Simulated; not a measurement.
Species: C$_{3}$H$_{9}$BO (charge 0, singlet). 
Geometry from a B3LYP-D3(BJ)/def2-TZVP optimisation:
```xyz
14

B     -0.4653     0.1366    -0.0361
C     -1.5713     1.2266    -0.2775
C     -0.8174    -1.3736     0.2646
O      0.8287     0.5603    -0.0990
C      1.9354    -0.3093     0.0975
H     -2.2102     0.9419    -1.1206
H     -1.1636     2.2191    -0.4719
H     -2.2408     1.2891     0.5874
H     -0.4065    -1.6934     1.2283
H     -0.3758    -2.0413    -0.4832
H     -1.8912    -1.5613     0.2835
H      2.8425     0.2838    -0.0068
H      1.9157    -0.7560     1.0943
H      1.9469    -1.1097    -0.6458
```

Basis-set convergence of Hartree-Fock and CCSD(T) correlation energies (hartree) with the program. Valence correlation only, unless marked. Spin-orbit coupling is left out. Non-relativistic.

```csv
basis,functions,E(HF),"E(corr, CCSD(T))",rough core time
cc-pVDZ,115,-218.46205,-0.78523,under 20 s
cc-pVTZ,276,(withheld),(withheld),2.7 min
```

Complete the blanks.


- cc-pVTZ, E(HF): -218.52979
- cc-pVTZ, E(corr, CCSD(T)): -0.95508
